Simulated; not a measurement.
A structure relaxed at PBE0-D4/def2-SVP, charge 0, singlet:

```xyz
17

C    -0.1812    0.0274   -0.1031
C    -1.2878    0.1461    0.9426
C    -0.3854   -1.1934   -0.9976
C    -0.0487    1.3075   -0.9253
Cl    3.1701   -0.4085   -0.4985
Cl    1.4684   -2.0105    2.0658
Cl    1.9282    1.4267    2.1710
Ge    1.5118   -0.2284    0.8608
H    -2.2574    0.2917    0.4366
H    -1.3641   -0.7617    1.5606
H    -1.1259    1.0046    1.6123
H    -0.4459   -2.1231   -0.4113
H     0.4283   -1.3024   -1.7309
H    -1.3305   -1.0854   -1.5565
H     0.7711    1.2395   -1.6567
H     0.1330    2.1856   -0.2867
H    -0.9841    1.4844   -1.4831
```

(1) Give its formula, name or SMILES and point group.

(2) Summarise the bond lengths by kind (pairs closer than 1.2 times the sum of covalent radii, bridged metal pairs left out).

Answers

(1) Ge(tBu)Cl3 (C₄H₉Cl₃Ge). Point group C3v (tolerance 0.1 Å).

(2) 3 × C–C 1.53 Å; 3 × Cl–Ge 2.15 Å; 1 × C–Ge 1.96 Å; 9 × C–H 1.10 Å.

The PBE0-D4/def2-SVP relaxation behind this (17 atoms in its input) took 44 s of wall time on 4 threads of Arm Neoverse V1. The command was `dft run in.yaml --threads 4 --pin off --events-out ev --progress --plain --max-ram 4787MiB`. The host was shared with other jobs. The program was a development build.
